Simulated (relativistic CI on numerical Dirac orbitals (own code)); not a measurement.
**Ions with 24 electrons, At⁶¹⁺ to Lr⁷⁹⁺**

These numbers are calculated, not measured: Dirac-Coulomb-Breit CI, separate exchange-only KLI orbitals for each configuration, QED by a radiative potential, unscaled Slater integrals (own radial code, finite nucleus).

Configuration list (outside the closed core [Ne]): 3s²3p⁶3d⁶, 3s²3p⁶3d⁵4s, 3s²3p⁵3d⁷, 3s3p⁶3d⁷, 3s²3p⁶3d⁵4p, 3p⁶3d⁸, 3p⁵3d⁹. Double excitations out of closed p, d and f shells are left out; levels of such configurations are missing from the list, as are those of other unlisted configurations, and high levels can miss mixing partners.

Energies above each ion's lowest level, in eV. Levels are followed by their leading LS label, which can pass from one level to another where the coupling changes.

| Ion | 3s²3p⁶3d⁶ ³F4 | 3s²3p⁶3d⁶ ³P2 | 3s²3p⁶3d⁶ ³P0 | 3s²3p⁶3d⁶ ⁵D3 | 3s²3p⁶3d⁶ ⁵D4 |
| --- | --- | --- | --- | --- | --- |
| At⁶¹⁺ | 0 | 10.41 | 35.256 | 127.26 | 127.67 |
| Rn⁶²⁺ | 0 | 10.619 | 35.991 | 134.9 | 135.22 |
| Fr⁶³⁺ | 0 | 10.829 | 36.726 | 142.86 | 143.11 |
| Ra⁶⁴⁺ | 0 | 11.041 | 37.462 | 151.17 | 151.33 |
| Ac⁶⁵⁺ | 0 | 11.255 | 38.198 | 159.83 | 159.91 |
| Th⁶⁶⁺ | 0 | 11.47 | 38.935 | 168.85 | 168.85 |
| Pa⁶⁷⁺ | 0 | 11.686 | 39.672 | 178.24 | 178.16 |
| Cm⁷²⁺ | 0 | 12.793 | 43.378 | 231.14 | 230.67 |
| Bk⁷³⁺ | 0 | 13.019 | 44.124 | 242.98 | 242.44 |
| Cf⁷⁴⁺ | 0 | 13.247 | 44.872 | 255.28 | 254.65 |
| Es⁷⁵⁺ | 0 | 13.476 | 45.622 | 268.04 | 267.33 |
| Fm⁷⁶⁺ | 0 | 13.707 | 46.374 | 281.27 | 280.48 |
| Md⁷⁷⁺ | 0 | 13.94 | 47.129 | 294.98 | 294.12 |
| No⁷⁸⁺ | ? | ? | ? | ? | ? |
| Lr⁷⁹⁺ | 0 | 14.41 | 48.645 | 323.92 | 322.89 |

Question: Fill in the row of No⁷⁸⁺.

Answer: 3s²3p⁶3d⁶ ³F4 0, 3s²3p⁶3d⁶ ³P2 14.174, 3s²3p⁶3d⁶ ³P0 47.886, 3s²3p⁶3d⁶ ⁵D3 309.2, 3s²3p⁶3d⁶ ⁵D4 308.25 (eV).

The lowest level keeps the configuration 3s²3p⁶3d⁶ and J = 4 throughout.

Between Z = 100 and 103 the energy of 3s²3p⁶3d⁶ ³P2 follows a local power law Z^1.7. For orientation: electrostatic splittings inside a shell grow about linearly with the screened charge, excitations that change n as its square, and fine structure as its fourth power; written in Z itself the exponents are larger, since the screened charge grows faster in proportion.

Time and hardware: 15 timed runs behind this took 0.48 to 0.63 s of wall time each (median 0.54 s), on one thread of AMD EPYC 7R43 (Zen 3). The hosts were shared with other jobs.
